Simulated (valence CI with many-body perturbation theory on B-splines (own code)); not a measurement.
## Ra XV in brief

Method: configuration interaction combined with many-body perturbation theory (CI+MBPT): six valence electrons over a frozen Dirac-Fock core [Xe] 4f14, radial functions for each j: 7 s, 7 p, 8 d, 6 f, 4 g, 1 h, with the one-electron correlation potential Σ1 (screened to all orders), the two-electron term Σ2, the three-electron term Σ3, Breit, model QED; selected single and double excitations, second order for the rest, scaled by the run's own slope (own B-spline code, finite nucleus).

No measured levels were compared; by estimate terms of the open shell hold to 2 to 4 % of their energy, and close levels can change places. Core correlation moves these levels by up to 2700 cm⁻¹, and in measured spectra 5 to 20 % of such shifts remained as error; rates that hang on mixing are uncertain with them. Not all symmetries were solved, so the list stops early. Among the levels kept, up to 740 cm⁻¹ of a level comes from second order outside the variational space, and about a tenth of that is noise between levels of different J, which matters for small intervals. Only levels of the ground parity were solved; by the run's estimate the other parity begins above the list, which can be wrong where configurations are misplaced.

Levels are named by their leading jj configuration (3d3/2^4 stands for four electrons in 3d with j = 3/2), which in mixed levels can hold well under half, so a name can repeat and another be missing.

Rates and lifetimes use the calculated energies. Strong lines usually hold to 10 to 20 %, long lifetimes can be off by a factor of two.

Task: What is the ground level?

Result: (5d3/2^4 5d5/2^2) J=4, composition 45 % 5d6 5D + 35 % 5d6 3F + 9 % 5d6 1G, g = 1.312.

Task: Name the longest-lived excited levels whose lifetime is computed, and their main decay.

Result: (5d3/2^4 5d5/2^2) J=2 at 1.308 eV lives 713 s, mostly by E2 to (5d3/2^4 5d5/2^2) J=4; (5d3/2^4 5d5/2^2) J=0 at 3.876 eV lives 7.52 s, mostly by E2 to (5d3/2^4 5d5/2^2) J=2.

Task: What is the ionisation energy?

Result: 300.13 eV; NIST lists 299 ± 3 eV (theoretical).

Task: How well does LS coupling describe the low levels?

Result: Among the lowest 7 levels the leading LS term, summed over configurations, holds 51 % on average. For single configurations the figures are 51 % in LS and 89 % in jj coupling. Terms mix most in the J = 4 level at 5.784 eV, where the leading one holds 37 %.

The run behind this took 45 min on one thread of Intel Xeon at 2.3 GHz. The host was shared with other jobs, which can slow a run.
